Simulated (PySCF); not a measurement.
## NMR data sheet: CF3C(O)NHCH3

| Property | Result |
| --- | --- |
| Formula | C3H4F3NO |
| SMILES | CNC(=O)C(F)(F)F |
| Point group of the computed structure | C1 |
| Degrees of unsaturation | 1 |
| Carbon signals | 3 |
| Proton signals | 2 |

Atoms are numbered as in `[CH3:1][NH:2][C:3](=[O:4])[C:5]([F:6])([F:7])[F:8]` (H(Xn): hydrogen on atom n).

- coordinates at the PBE0-D3(BJ)/def2-TZVP level
- shielding tensors at B97-2/pcSseg-2 (GIAO)
- run in PySCF 2.14.0 with density-fitted response routines
- one conformer, no solvent, non-relativistic, averaged over atoms made equivalent by symmetry, fast rotation or ring inversion

References, each an isolated molecule treated in the same way: ¹H, ¹³C against TMS; CFCl3 for ¹⁹F; ¹⁵N against NH3; H2O for ¹⁷O.

| carbon | δC, type | δH (multiplicity) | HMBC from (2–3 bonds) | span of the C tensor (ppm) |
| --- | --- | --- | --- | --- |
| C1 | 26.3, CH3 | 3.00 (d) | – | 55 |
| C3 | 163.6, C | – | H(C1) | 157 |
| C5 | 126.7, C | – | – | 29 |

Other nuclei:
```json
{"atoms": "H(N2)", "nucleus": "¹H", "environment": "hydrogen on an amide-type nitrogen", "δ (ppm)": "5.86", "σ (ppm)": "25.77"}
{"atoms": "F6/F7/F8", "nucleus": "¹⁹F", "environment": "fluorine of a CF3 group", "δ (ppm)": "-88.8", "σ (ppm)": "264.8"}
{"atoms": "N2", "nucleus": "¹⁵N", "environment": "amide-type nitrogen", "δ (ppm)": "114.5", "σ (ppm)": "147.3"}
{"atoms": "O4", "nucleus": "¹⁷O", "environment": "amide-type carbonyl oxygen", "δ (ppm)": "370.2", "σ (ppm)": "-42.5"}
```

- Carbon types of the structure: 2 × C, 1 × CH3, leaving 1 H on heteroatoms.
- δC 163.6: amide carbonyl carbon; lone-pair donation from the attached heteroatom keeps it upfield of a ketone carbonyl.
- δC 126.7: CF3 carbon; 3 electronegative neighbours deshield it.
- δC 26.3: methyl carbon bonded to N; pulled downfield by the heteroatom.
- δH 5.86: hydrogen on an amide-type nitrogen; exchangeable; this is the value without hydrogen bonding to other molecules.
- δH 3.00: hydrogen on a methyl carbon bonded to N; its carbon carries N, hence the downfield position.

Exchangeable OH/NH protons stand at their gas-phase positions; hydrogen bonding in a real sample shifts them, mostly to higher δ. Amide-type NH protons are broadened by 14N but still split neighbouring CH signals. Splittings by ¹⁹F in the carbon and heteronuclear signals aren't shown, as no couplings were computed. Shifts are as computed. Against solution values, carbons near 30 ppm lie about +3 ppm off and those near 130 ppm about +7 ppm. Of 1211 compounds with measured shifts, 218 miss one by over three times the rms of a fit or turn the order of signals round; such compounds aren't used in these exercises. Hydrogen bonding in solution shields acid and N–H amide carbonyl oxygens by tens of ppm. The C=O carbon of an acid or of an amide with N–H lies up to 10 ppm further downfield in solution, through hydrogen bonding that the calculation lacks. Unscaled 19F shifts against computed CFCl3 carry errors that often reach 10 to 50 ppm. Unscaled 17O shifts of doubly bonded oxygen tend to come out too high, by tens of ppm or more. Experimental scales use liquid or dissolved standards, which lie at an offset from isolated NH3 (liquid NH3: subtract about 20 ppm) and H2O (liquid H2O: subtract about 36 ppm).

Cost: the B97-2/pcSseg-2 NMR shielding run behind this (12 atoms in its input) took 45 s on one thread of Arm Neoverse V2, with a peak memory of 1.5 GiB. The host was shared with other jobs, which can slow a run.
